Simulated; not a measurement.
Species: neutral helium. Configuration: 1s1 5p1 (not the ground configuration). Method: non-relativistic Kohn-Sham, PBE, spin-polarised, spherical densities, point nucleus; open shells are filled with parallel spins first; computed with a radial shooting solver on a logarithmic mesh with Libxc functionals.

Radial electron density D(r) = 4 pi r^2 rho(r):

r (bohr)  D(r) (e/bohr)
0.02854         0.02361
0.03716         0.03865
0.04801         0.06171
0.06251         0.09863
0.08075          0.1528
0.1051           0.2346
0.1358           0.3454
0.1769           0.4954
0.2285           0.6699
0.2975           0.8578
0.3843            1.007
0.4964            1.068
0.6464           0.9912
0.8349           0.7806
1.087            0.4912
1.404            0.2425
1.829           0.08648
2.362           0.02403
3.076          0.004665
3.973         0.0001240
5.174          0.004990
6.683           0.01433
8.703          0.007650
11.24         0.0005354
14.64           0.02226
18.91           0.01353
24.62          0.003786
31.8            0.06271
41.41           0.02096
53.5          0.0006823

D(r) has 4 maxima, at r = 0.496, 6.90, 16.1, 33.9 bohr.

Run time: the run behind this took 0.21 s of wall time on one thread (processor not recorded).
